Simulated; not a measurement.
Values are calculated unless marked as measured or tabulated.
Ge III, configuration [Ar] 3d10 4s2. Code: a radial shooting solver on a logarithmic mesh with Libxc functionals. Model: scalar-relativistic Kohn-Sham, r2SCAN, spin-unpolarised, spherical densities, finite nucleus; meta-GGA in the generalised Kohn-Sham scheme; Fermi nuclear charge, rms radius 4.0742 fm.

Unscreened Slater integrals over Kohn-Sham orbitals (cm^-1).

integral    value
F0(4s,4s)  101770
F0(4s,3d)  128880
G2(4s,3d)   12783
F0(4s,3p)  130460
G1(4s,3p)  8126.0
F0(4s,3s)  130850
G0(4s,3s)  5924.5
F0(3d,3d)  278360
F2(3d,3d)  129970
F4(3d,3d)   81099
F0(3d,3p)  290850
F2(3d,3p)  138130
G1(3d,3p)  169410
G3(3d,3p)  103610
F0(3d,3s)  295510
G2(3d,3s)  128930
F0(3p,3p)  306830
F2(3p,3p)  153540
F0(3p,3s)  311760
G1(3p,3s)  206310
F0(3s,3s)  317170

The run behind this took 0.09 s on one thread of AMD EPYC 7R43. The host was shared, so the time is rough.
